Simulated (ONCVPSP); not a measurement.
**Pseudopotential generation for Al (Z = 13): ONCV, PBE, scalar-relativistic.**

```
Element                 : aluminium (Al)
Generator               : ONCVPSP 4.0.1
Type                    : optimised norm-conserving Vanderbilt (ONCV)
Functional              : PBE
Relativity              : scalar-relativistic
Frozen core             : [Ne]
Valence charge          : 3
Reference configuration : 3s1 (charge +2)
Partial waves           : 3s: rc 1.95 bohr, ncon 4, nbas 7, qcut 3.9 1/bohr, 2 projectors, debl 0.9 Ha; p scattering state at 0.18 Ha: rc 1.60 bohr, ncon 4, nbas 9, qcut 5.8 1/bohr, 2 projectors, debl 0.5 Ha; d scattering state at 0.22 Ha: rc 1.60 bohr, ncon 5, nbas 9, qcut 5.1 1/bohr, 2 projectors, debl 1.3 Ha
Local potential         : polynomial inside 1.15 bohr (lpopt 5, dvloc0 0 Ha)
Core correction         : Teter function, fcfact 2, rcfact 1.15
```

In the p channel the program set the typed energies aside and used 0.050, 0.550 Ha.

All-electron outer shells of the reference configuration (PBE, scalar-relativistic, ld1.x):

```csv
shell,level (eV),outermost node (bohr),outermost maximum (bohr)
2p,-90.26,–,0.43
3s,-23.75,0.79,1.91
```

Problem. Estimate the cutoffs (Ha) at which the residual kinetic energy of the hardest occupied pseudo-wave falls to 1 and 0.1 mHa per electron.

Solution. 6.4 Ha and 11 Ha. The cutoffs count occupied waves only; projector 2 of the d channel, the hardest unoccupied one, needs 20 Ha at the loose tolerance.

Problem. Does the potential have ghost states?

Solution. No bound ghost flagged but for a GHOST(-) flag that falls on a real empty level of the atom; GHOST(+) flagged for s at 58.5 eV, p at 508.9 eV.

Problem. Tests: 3s2 3p1; 3s2; 3s2 3p0.5; 3s0 3p3. Which has the largest error in its energy relative to the reference configuration, and how large is it?

Solution. 3s2 3p1, with +40 meV (all-electron minus pseudo) on -24.99 eV.

Time and hardware: the ONCVPSP run behind this took 2.8 s on one thread (processor not recorded).
